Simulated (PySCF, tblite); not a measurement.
Isomers of C5H11ClOSi2. Level: GFN2-xTB in tblite, geometry and Hessian alike; calculated harmonic values, unscaled, isolated species. The method is semi-empirical: single wavenumbers can be off by several per cent or more. Modes of hydrogen on silicon can be 10 to 20 % off. One conformer each.

Electronic energies: PBE0/pcSseg-1 single points on the GFN2-xTB geometries (PySCF, gas phase).

```csv
SMILES,"electronic energy, lowest = 0 (kJ/mol)"
OCCC1=C(CCl)[SiH2][SiH2]1,412.9
C=C[Si@@H](CCl)C(=C)O[SiH3],371.8
CC(=O)[C@@H]1C[C@@H](Cl)[SiH2][SiH2]1,302.0
C=C/C(=C/[SiH2]OC)[SiH2]Cl,248.0
C=CC[C@@H]1C[SiH2]O[Si@@H]1Cl,5.5
CCC(C(=O)Cl)=C([SiH3])[SiH3],377.6
C=C(C)[C@@H]1C[SiH2]O[Si@@H]1Cl,0.0
```

**Question.** How do GFN2-xTB zero-point energies change the relative energies?

**Answer.** 
```tsv
SMILES	ZPE (kJ/mol)	of it from modes above 1550 cm⁻¹	electronic (kJ/mol)	with ZPE, lowest = 0 (kJ/mol)	lowest mode (cm⁻¹)	rings
C=C(C)[C@@H]1C[SiH2]O[Si@@H]1Cl	384.4	196.3	0.0	0.0	57	1
C=CC[C@@H]1C[SiH2]O[Si@@H]1Cl	384.4	195.8	5.5	5.5	45	1
C=C/C(=C/[SiH2]OC)[SiH2]Cl	366.5	199.3	248.0	230.0	21	0
CC(=O)[C@@H]1C[C@@H](Cl)[SiH2][SiH2]1	374.2	188.4	302.0	291.8	50	1
C=C[Si@@H](CCl)C(=C)O[SiH3]	361.1	202.3	371.8	348.5	17	0
CCC(C(=O)Cl)=C([SiH3])[SiH3]	358.4	190.8	377.6	351.6	51	0
OCCC1=C(CCl)[SiH2][SiH2]1	370.4	188.9	412.9	398.9	40	1
```

The zero-point energies span 26.0 kJ/mol, from `CCC(C(=O)Cl)=C([SiH3])[SiH3]` to `C=CC[C@@H]1C[SiH2]O[Si@@H]1Cl`. The order is unchanged.

**Question.** And how do the electronic energies of GFN2-xTB itself compare?

**Answer.** `C=C(C)[C@@H]1C[SiH2]O[Si@@H]1Cl` 0.0; `C=CC[C@@H]1C[SiH2]O[Si@@H]1Cl` 18.2; `C=C/C(=C/[SiH2]OC)[SiH2]Cl` 240.4; `CC(=O)[C@@H]1C[C@@H](Cl)[SiH2][SiH2]1` 356.9; `C=C[Si@@H](CCl)C(=C)O[SiH3]` 383.8; `CCC(C(=O)Cl)=C([SiH3])[SiH3]` 363.8; `OCCC1=C(CCl)[SiH2][SiH2]1` 492.8 kJ/mol, lowest = 0. Against the energies above, taken from the same isomer `C=C(C)[C@@H]1C[SiH2]O[Si@@H]1Cl`, the largest difference is 79.9 kJ/mol.

**Question.** What do entropy and thermal enthalpy add at 298.15 K and 1 bar (rigid rotor, harmonic oscillator, one conformer each)?

**Answer.** 
```
                               SMILES  point group  symmetry number  S (J/(mol K))  H − H(0) (kJ/mol)  ZPE + H − H(0) − TS (kJ/mol)
      C=C(C)[C@@H]1C[SiH2]O[Si@@H]1Cl           C1                1          442.7              32.93                         285.4
        C=CC[C@@H]1C[SiH2]O[Si@@H]1Cl           C1                1          450.6              33.10                         283.2
CC(=O)[C@@H]1C[C@@H](Cl)[SiH2][SiH2]1           C1                1          446.2              33.58                         274.8
         CCC(C(=O)Cl)=C([SiH3])[SiH3]           C1                1          466.1              36.16                         255.6
            OCCC1=C(CCl)[SiH2][SiH2]1           C1                1          465.3              35.11                         266.8
```

Not tabulated: `C=C/C(=C/[SiH2]OC)[SiH2]Cl` (lowest mode only 21 cm⁻¹); `C=C[Si@@H](CCl)C(=C)O[SiH3]` (lowest mode only 17 cm⁻¹).

Wall-clock times with 20 atoms in the input: PBE0/pcSseg-1 NMR shielding in PySCF (7 runs), 55 s to 2 min each. They ran on one thread of various Arm Neoverse processors. The hosts were shared with other jobs, which can slow a run.
